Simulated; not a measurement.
A set of 12 reactions (group exchange), with CCSD(T)/CBS values in kJ/mol:

```csv
reaction,ΔE
`C[BH][GeH2][SiH3]` + `BrC(Br)Br` → `CC(Br)(Br)Br` + `[BH2][GeH2][SiH3]`,33.0
`CSS[SiH3]` + `BB` → `BB[SiH3]` + `CSS`,62.3
`C[Te]B(O)O` + `O[SiH2]F` → `C[Te][SiH](O)F` + `OBO`,-17.6
`NBBr` + `[SiH3]Cl` → `NB[SiH2]Cl` + HBr,97.8
`[CH3][Ga]([CH3])[SeH]` + `C=N` → `N=C[SeH]` + `[CH3][GaH][CH3]`,154.0
`BNCOC` + `OC(F)[SiH3]` → `B[SiH2]C(O)F` + `COCN`,165.0
`C[SiH2][SiH](C)F` + `CC(=O)CC(C)=O` → `C[SiH](F)[SiH3]` + `CCC(=O)CC(C)=O`,36.1
`C[N](C)[AlH2]` + `C=C=CCl` → `C=C=C(C)Cl` + `C[NH][AlH2]`,-46.7
`OCO[SiH3]` + `[CH2]1O[SiH2][AlH]1` → `[SiH3][SiH]1O[CH2][AlH]1` + `OCO`,68.6
`F[SiH2][SiH2]S` + CH₄ → `C[SiH2][SiH2]S` + H–F,123.4
`N[SiH2][SiH2]CO` + CH₃SH → `N[SiH2][SiH3]` + `CSCO`,-1.5
`C[SiH2][SiH](C)F` + `O=C(O)O` → `C[SiH](F)[SiH2]O` + `CC(=O)O`,-69.0
```

Gas-phase electronic energies from the program, PBE0-D4/def2-TZVP geometries. CBS: MP2 limit from def2 TZ/QZ plus the TZ coupled-cluster correction, frozen cores. This one scheme is used for every species. DFT in def2-TZVPP. B3LYP here is the variant with VWN-RPA as its local correlation; programs differ in this. def2 core potentials past Kr. For Br, Ga, Ge, Se, Te outer-core shells are correlated without core-valence functions, which leaves a few kJ/mol of doubt a bond. Scalar relativity is left out up to krypton. One conformer a species, not always the lowest.

Problem. Give the mean, mean absolute and largest difference (level minus CCSD(T)/CBS, kJ/mol) for: PBE-D4, B3LYP-D4, ωB97X-V, ωB97M-V, B2PLYP, PBE, PBE0, HF/def2-TZVPP, MP2/def2-TZVPP, CCSD(T)/def2-TZVPP, HF/def2-QZVPP, MP2/def2-QZVPP, SCS-MP2/def2-QZVPP, CCSD/CBS(def2). (An estimate is asked.)

Solution. The program gave:
| level | mean | mean absolute | largest |
| --- | --- | --- | --- |
| PBE-D4 | -4.2 | 9.9 | -24.4 |
| B3LYP-D4 | 0.7 | 4.2 | -9.5 |
| ωB97X-V | 0.1 | 3.7 | -9.2 |
| ωB97M-V | 1.6 | 3.4 | 8.0 |
| B2PLYP | 2.3 | 4.0 | 11.5 |
| PBE | -3.5 | 9.7 | -22.7 |
| PBE0 | -1.5 | 7.0 | 16.2 |
| HF/def2-TZVPP | 7.3 | 7.9 | 27.4 |
| MP2/def2-TZVPP | 2.4 | 4.0 | 8.5 |
| CCSD(T)/def2-TZVPP | 0.6 | 2.0 | 5.0 |
| HF/def2-QZVPP | 7.4 | 8.1 | 29.3 |
| MP2/def2-QZVPP | 2.1 | 4.1 | 9.8 |
| SCS-MP2/def2-QZVPP | 2.6 | 4.7 | 12.8 |
| CCSD/CBS(def2) | 0.8 | 1.4 | 3.8 |

The largest T1 diagnostic in the set is 0.015, for `CC(=O)CC(C)=O` (customary mark 0.02).

CCSD(T)/CBS is a level of theory with its own doubt, and the functionals carry their triple-zeta basis error, so these figures describe this set and don't rank the functionals.

Wall-clock times of runs on species here (2 to 18 atoms): PBE-D4/def2-TZVPP single point (47 runs), 0.2 to 9.5 s each on 2 to 8 threads, plus one NVIDIA H100 GPU for one of the runs; wB97X-V/def2-TZVPP single point (47 runs), 0.4 to 26 s each on 2 to 8 threads, plus one NVIDIA H100 GPU for one of the runs; MP2/def2-QZVPP single point (36 runs), 3.2 to 74 s each on 2 to 8 threads, plus one NVIDIA H100 GPU for 2 of the runs; PBE0-D4/def2-TZVP vibrational analysis (37 runs), 1.2 s to 11 min each on 2 to 8 threads, plus one NVIDIA H100 GPU for one of the runs. They ran on various AMD EPYC, Arm Neoverse and Intel Xeon processors (where recorded). Some hosts and some GPUs were shared, and the program was a development build.
